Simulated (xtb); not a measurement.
xtb input:

```bash
xtb mol.xyz --gfn 2 --ohess tight --chrg 0 --uhf 1
```
mol.xyz:
```
4

Mo     0.07335237    -0.04824323     0.07330715
O      1.58892948    -0.49503781    -0.39265294
O     -0.69663824    -0.76648781     1.32120799
Cl    -1.02451110     1.32261451    -1.06427103
```

Task: What final total energy does it print?

Result: -14.78921 Eh (GFN2-xTB).
